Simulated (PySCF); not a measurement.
The 41-electron isoelectronic series, spin-free X2C

All values are computed (PySCF 2.14, energy differences of UHF-based or UKS calculations, no spin-orbit coupling). Each ion has its own even-tempered basis scaled to its charge (18s14p8d4f3g for the first); frozen: [Ar] 3d10. Ionisation energies in eV.

| ion | configuration | UHF | LDA | PBE | PBE0 | r2SCAN | MP2 (outer shells) | NIST (with spin-orbit, Breit and QED) |
| --- | --- | --- | --- | --- | --- | --- | --- | --- |
| Pa⁵⁰⁺ | [Kr] 4d5 (6S) | 2872.1 | 2871.4 | 2871.5 | 2872.2 | 2872.9 | 2872.0 | 2837 ± 4 (t) |
| U⁵¹⁺ | [Kr] 4d5 (6S) | 2974.8 | 2974.1 | 2974.2 | 2974.9 | 2975.7 | 2974.7 | 2938 ± 4 (t) |
| Np⁵²⁺ | [Kr] 4d5 (6S) | 3079.5 | 3078.7 | 3078.8 | 3079.5 | 3080.3 | 3079.4 | 3041 ± 4 (t) |
| Am⁵⁴⁺ | [Kr] 4d5 (6S) | 3294.0 | 3293.1 | 3293.3 | 3294.0 | 3294.8 | 3293.9 | 3251 ± 5 (t) |
| Cm⁵⁵⁺ | [Kr] 4d5 (6S) | 3403.9 | 3403.0 | 3403.2 | 3403.9 | 3404.7 | 3403.8 | 3360 ± 5 (t) |
| Bk⁵⁶⁺ | [Kr] 4d5 (6S) | 3515.4 | 3514.5 | 3514.7 | 3515.4 | 3516.3 | 3515.3 | 3469 ± 5 (t) |
| Cf⁵⁷⁺ | [Kr] 4d5 (6S) | 3629.5 | 3628.6 | 3628.7 | 3629.4 | 3630.3 | 3629.4 | 3581 ± 6 (t) |
| Es⁵⁸⁺ | [Kr] 4d5 (6S) | 3744.6 | 3743.6 | 3743.8 | 3744.5 | 3745.4 | 3744.5 | 3694 ± 6 (t) |
| Fm⁵⁹⁺ | [Kr] 4d5 (6S) | 3862.3 | 3861.3 | 3861.5 | 3862.2 | 3863.1 | 3862.2 | 3810 ± 7 (t) |

(1) Interpolate the row of Pu⁵³⁺.

Each ion has its own basis, so a series isn't perfectly smooth.

NIST values marked (s) are semi-empirical, (t) theoretical. Open shells are high-spin determinants of the terms that Hund's rules give; for the heavier ions, far from LS coupling, these are not the ground levels.

Spin-orbit coupling of the open shells is absent from the calculated values and included in NIST's; it grows fast with Z.

## Answers

(1) configuration [Kr] 4d5 (6S); UHF 3185.8; LDA 3185.0; PBE 3185.1; PBE0 3185.8; r2SCAN 3186.6; MP2 (outer shells) 3185.7; NIST (with spin-orbit, Breit and QED) 3146 ± 5 (t).
